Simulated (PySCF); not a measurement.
Input for PySCF:
```python
from pyscf import gto, scf, dft, solvent

mol = gto.Mole()
mol.atom = '''
    O    -0.00000000   -0.00000000   -0.11663637
    H     0.00000000    0.00000000    0.93309097
'''
mol.basis = 'def2-svp'
mol.charge = 1
mol.spin = 2
mol.verbose = 3
mol.build()

mf = dft.UKS(mol)
mf.xc = 'pbe'
mf = mf.PCM()
mf.with_solvent.method = 'IEF-PCM'
mf.with_solvent.eps = 46.826
mf.with_solvent.vdw_scale = 1.0
mf.kernel()
mf.analyze()
```

Problem. Give the HOMO energy at the level PBE/def2-SVP, IEF-PCM(dimethylsulfoxide) run with PySCF.

Solution. -14.48 eV

Problem. What total energy does PBE/def2-SVP, IEF-PCM(dimethylsulfoxide) give?

Solution. -75.283649 Ha

Problem. Predict the nuclear repulsion energy from PBE/def2-SVP, IEF-PCM(dimethylsulfoxide).

Solution. 4.0329 Eh

These values belong to the state on which the SCF converged, which isn't shown to be the lowest.
